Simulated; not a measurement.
All-electron atom: the fermium ion Fm68+ in [Ar] 3d10 4s2 4p2 (the NIST ground configuration). Method: non-relativistic Kohn-Sham, TPSS, spin-polarised, spherical densities, point nucleus; open shells are filled with parallel spins first (spin-orbit coupling, left out, can overturn this in heavy ions); meta-GGA in the generalised Kohn-Sham scheme; relativity is left out, which matters for an element this heavy; computed with a radial shooting solver on a logarithmic mesh with Libxc functionals.

Unscreened Slater integrals over Kohn-Sham orbitals (cm^-1). They are taken over the spin-up orbitals. Empty in this configuration: 4d.

\begin{tabular}{lr}
integral & value \\ \hline
F0(4p,4p) & 694060 \\
F2(4p,4p) & 360330 \\
F0(4p,4s) & 686540 \\
G1(4p,4s) & 456850 \\
F0(4p,3d) & 879220 \\
F2(4p,3d) & 256980 \\
G1(4p,3d) & 82513 \\
G3(4p,3d) & 83983 \\
F0(4p,3p) & 855890 \\
F2(4p,3p) & 281900 \\
G0(4p,3p) & 75135 \\
G2(4p,3p) & 91135 \\
F0(4p,4d) & 710830 \\
F2(4p,4d) & 360440 \\
G1(4p,4d) & 425720 \\
G3(4p,4d) & 278780 \\
F0(4s,4s) & 679920 \\
F0(4s,3d) & 859940 \\
G2(4s,3d) & 77111 \\
F0(4s,3p) & 838220 \\
G1(4s,3p) & 87725 \\
F0(4s,4d) & 702530 \\
G2(4s,4d) & 319360 \\
F0(3d,3d) & 1601100 \\
F2(3d,3d) & 830040 \\
F4(3d,3d) & 537480 \\
F0(3d,3p) & 1455800 \\
F2(3d,3p) & 693980 \\
G1(3d,3p) & 712430 \\
G3(3d,3p) & 483820 \\
F0(3d,4d) & 928070 \\
F2(3d,4d) & 292270 \\
F4(3d,4d) & 149990 \\
G0(3d,4d) & 89687 \\
G2(3d,4d) & 118120 \\
G4(3d,4d) & 94544 \\
F0(3p,3p) & 1371100 \\
F2(3p,3p) & 691320 \\
F0(3p,4d) & 894200 \\
F2(3p,4d) & 300600 \\
G1(3p,4d) & 82252 \\
G3(3p,4d) & 81802 \\
F0(4d,4d) & 732770 \\
F2(4d,4d) & 372910 \\
F4(4d,4d) & 255240 \\
\end{tabular}

Derived for the open shells (J is the average intra-shell exchange parameter used in DFT+U). 4p: J = F2/5 = 72070 cm^-1.

The run behind this needed 0.14 s on one thread (processor not recorded).
